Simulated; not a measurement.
Reactions of C$_{2}$H$_{7}$GeNO (`C=C(N)[O][GeH3]`).

Program: an electronic-structure code. Geometries: PBE0-D4/def2-TZVP. ΔE: electronic, gas phase. CCSD(T)/CBS is the MP2 limit (def2-TZVPP, def2-QZVPP) plus CCSD(T) − MP2 in def2-TZVPP, frozen cores. This one scheme is used for every species, atoms too. DFT in def2-TZVPP. No spin–orbit coupling; open shells (•) take unrestricted orbitals. Spin–orbit coupling would lower the free atoms: a little for C, O; clearly for Ge. Elements past krypton have def2 core potentials. For Br, Ge, Se, Sn outer-core shells are correlated without core-valence functions, so the limit isn't a true one: a few kJ/mol of doubt a bond, and 10 to 20 or more in all where bonds break to atoms. Scalar relativity is left out up to krypton. Each species was taken in one conformer, which may not be the lowest.

```json
{"reaction": "`C=C(N)[O][GeH3]` + `[F][SnH3]` → `C=[C](N)[SnH2][F]` + `[OH][GeH3]`", "CCSD(T)/CBS(def2) (kJ/mol)": "-36"}
{"reaction": "`C=C(N)[O][GeH3]` → `C=C(N)O` + `[GeH2]`", "CCSD(T)/CBS(def2) (kJ/mol)": "?"}
{"reaction": "`C=C(N)[O][GeH3]` + `CBr` → `C=C(N)CBr` + `[OH][GeH3]`", "CCSD(T)/CBS(def2) (kJ/mol)": "-27"}
{"reaction": "`C=C(N)[O][GeH3]` + `CNC` → `C[N](C)[GeH3]` + `C=C(N)O`", "CCSD(T)/CBS(def2) (kJ/mol)": "?"}
{"reaction": "`C=C(N)[O][GeH3]` + `[GeH3][SeH]` → `[GeH3][Se][GeH3]` + `C=C(N)O`", "CCSD(T)/CBS(def2) (kJ/mol)": "-41"}
{"reaction": "`C=C(N)[O][GeH3]` + `O=CO` → `O=C[O][GeH3]` + `C=C(N)O`", "CCSD(T)/CBS(def2) (kJ/mol)": "-11"}
{"reaction": "`C=C(N)[O][GeH3]` + `C=N` → `C=[N][GeH3]` + `C=C(N)O`", "CCSD(T)/CBS(def2) (kJ/mol)": "?"}
{"reaction": "`C=C(N)[O][GeH3]` → 2 C• + Ge• + 7 H• + N• + O•", "CCSD(T)/CBS(def2) (kJ/mol)": "4324"}
{"reaction": "`C=C(N)[O][GeH3]` + BH₃ → `BC(=C)[O][GeH3]` + NH₃", "CCSD(T)/CBS(def2) (kJ/mol)": "-61"}
{"reaction": "`C=C(N)[O][GeH3]` + HBr → `[GeH3][Br]` + `C=C(N)O`", "CCSD(T)/CBS(def2) (kJ/mol)": "-55"}
```

(1) Fill in the missing values. (Estimate.)

Largest T1 diagnostic: 0.016, for `O=CO`.

## Answers

(1) The program gave: `C=C(N)[O][GeH3]` → `C=C(N)O` + `[GeH2]`: +192.0 kJ/mol; `C=C(N)[O][GeH3]` + `CNC` → `C[N](C)[GeH3]` + `C=C(N)O`: +22.7 kJ/mol; `C=C(N)[O][GeH3]` + `C=N` → `C=[N][GeH3]` + `C=C(N)O`: +25.3 kJ/mol.

Wall times of runs on species here (2 to 13 atoms): PBE0-D4/def2-TZVPP single point (21 runs), 0.4 to 4.2 s each; CCSD(T)/def2-QZVPP single point (7 runs), 4.6 s to 8 min each; PBE0-D4/def2-TZVP relaxation (21 runs), 2 s to 1.7 min each; MP2/def2-QZVPP single point (14 runs), 3.6 to 39 s each; CCSD(T)/def2-TZVPP single point (21 runs), 0.85 s to 7.1 min each; PBE0-D4/def2-TZVP vibrational analysis (17 runs), 3 s to 3.4 min each. They ran on 2 to 4 threads of various AMD EPYC, Arm Neoverse and Intel Xeon processors (where recorded). Some hosts were shared, and the program was a development build.
